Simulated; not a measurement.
All-electron atom: U LIX in [Ar] 3d10 4s2 4p4 (the NIST ground configuration). All-electron calculation, scalar-relativistic Kohn-Sham, LB94 model potential, spin-polarised, spherical densities, finite nucleus; open shells are filled with parallel spins first (spin-orbit coupling, left out, can overturn this in heavy ions); Fermi nuclear charge, rms radius 5.8571 fm. Program: a radial shooting solver on a logarithmic mesh with Libxc functionals.

Radial electron density D(r) = 4 pi r^2 rho(r):

```
   r/bohr * D(r) (the largest magnitude, 177, reaches the edge; | marks zero)
 0.000547 |  *
0.0006167 |   *
0.0006953 |   *
0.0007777 |    *
0.0008769 |     *
0.0009887 |      *
 0.001115 |       *
 0.001257 |        *
 0.001406 |          *
 0.001585 |           *
 0.001787 |             *
 0.002015 |               *
 0.002272 |                 *
 0.002562 |                    *
 0.002865 |                      *
  0.00323 |                         *
 0.003642 |                            *
 0.004107 |                              *
  0.00463 |                                 *
 0.005179 |                                   *
 0.005839 |                                     *
 0.006584 |                                       *
 0.007423 |                                        *
  0.00837 |                                        *
 0.009362 |                                        *
  0.01056 |                                       *
   0.0119 |                                      *
  0.01342 |                                     *
  0.01513 |                                    *
  0.01692 |                                   *
  0.01908 |                                    *
  0.02151 |                                     *
  0.02426 |                                        *
  0.02735 |                                            *
  0.03083 |                                                *
  0.03449 |                                                    *
  0.03889 |                                                      *
  0.04384 |                                                      *
  0.04943 |                                                    *
  0.05574 |                                                *
  0.06234 |                                            *
  0.07029 |                                        *
  0.07925 |                                        *
  0.08936 |                                          *
   0.1007 |                                             *
   0.1127 |                                                *
   0.1271 |                                               *
   0.1433 |                                           *
   0.1615 |                                  *
   0.1821 |                         *
   0.2037 |                  *
   0.2297 |              *
    0.259 |           *
    0.292 |          *
   0.3292 |        *
   0.3712 |     *
   0.4151 |   *
   0.4681 | *
   0.5278 |*
    0.595 *
   0.6709 *
   0.7504 *
   0.8461 *
```

D(r) has 3 maxima, at r = 0.00857, 0.0415, 0.118 bohr, and minima at 0.0173, 0.0768 bohr, inside which lie 1.85, 10.82 electrons.

The calculation behind this took 0.17 s of wall time on one thread (processor not recorded).
